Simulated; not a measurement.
The table gives one normalised radial function P(r) = r R(r) of Cm35+ in [Kr] 4d10 4f14 5p1 (r in bohr). Method: scalar-relativistic Kohn-Sham, r2SCAN, spin-polarised, spherical densities, finite nucleus; open shells are filled with parallel spins first (spin-orbit coupling, left out, can overturn this in heavy ions); meta-GGA in the generalised Kohn-Sham scheme; Fermi nuclear charge, rms radius 5.8153 fm; computed with a radial shooting solver on a logarithmic mesh with Libxc functionals.

r,P
0.001298,0.0117
0.001475,0.0143
0.001676,0.0175
0.001905,0.0214
0.002183,0.0265
0.002481,0.0323
0.00282,0.0393
0.003205,0.0479
0.003672,0.0588
0.004173,0.0713
0.004743,0.0861
0.00539,0.1038
0.006176,0.1260
0.007019,0.1505
0.007978,0.1788
0.009067,0.2110
0.01031,0.2472
0.01181,0.2895
0.01342,0.3323
0.01525,0.3764
0.01733,0.4198
0.01986,0.4617
0.02257,0.4928
0.02565,0.5105
0.02916,0.5090
0.0334,0.4788
0.03796,0.4172
0.04315,0.3188
0.04904,0.1824
0.05618,0.0003
0.06386,-0.1942
0.07258,-0.3913
0.08249,-0.5633
0.0945,-0.6813
0.1074,-0.6965
0.1221,-0.5936
0.1387,-0.3665
0.1577,-0.0361
0.1807,0.3699
0.2053,0.7208
0.2334,0.9486
0.2652,0.9750
0.3039,0.7393
0.3454,0.2910
0.3925,-0.2917
0.4461,-0.8814
0.5111,-1.3659
0.5809,-1.5833
0.6603,-1.5377
0.7504,-1.2798
0.8597,-0.8924
0.9771,-0.5407
1.111,-0.2768
1.262,-0.1178
1.446,-0.0380
1.644,-0.0104
1.868,-0.0022

Which n and l does it have? It may be an empty orbital.

Answer. n = 5, l = 1: the number of nodes gives n - l - 1 = 3, the rise at small r (about r^(l+1), flatter next to the nucleus through relativity) gives l, and the extent must fit the shell. The curve is that of 5p up; the table hardly tells the two spins apart. 5p up: eigenvalue -1170.3 eV, 3 radial nodes at r = 0.0562, 0.160, 0.369 bohr, <r> = 0.607 bohr, 90 % of the charge inside 0.846 bohr.

The run behind this needed 0.29 s (wall time) on one thread of Arm Neoverse N1. The host was shared with other jobs.
